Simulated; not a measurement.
H, configuration 1s1 (the NIST ground configuration).

Method: non-relativistic Kohn-Sham, exchange-only LDA, spin-polarised, spherical densities, point nucleus; open shells are filled with parallel spins first; computed with a radial shooting solver on a logarithmic mesh with Libxc functionals.

Energy parts (hartree):
part                energy
total             -0.45708
kinetic            0.45708
electron-nucleus  -0.95547
Hartree            0.29456
exchange          -0.25324

Orbitals (lengths in bohr, moments of r in powers of bohr; r(90%) holds 90 % of the orbital's charge):
1s up: occ. 1; eigenvalue (hartree) -0.24693; <1/r> 0.9555; <r> 1.604; r(90%) 2.89

The highest occupied level is 1s up at -6.719 eV. The density falls to 0.001 e/bohr^3 at r = 2.97 bohr. Virial ratio -V/T = 2.00000. For comparison, the ionisation energy in NIST's Atomic Spectra Database is 13.598 eV (theoretical). In exact Kohn-Sham theory the highest level is minus the ionisation energy, but local and semilocal functionals leave it too shallow, through self-interaction and a potential that decays too fast; potentials with the right tail come closer.

The calculation behind this took 0.02 s of wall time on one thread (processor not recorded).
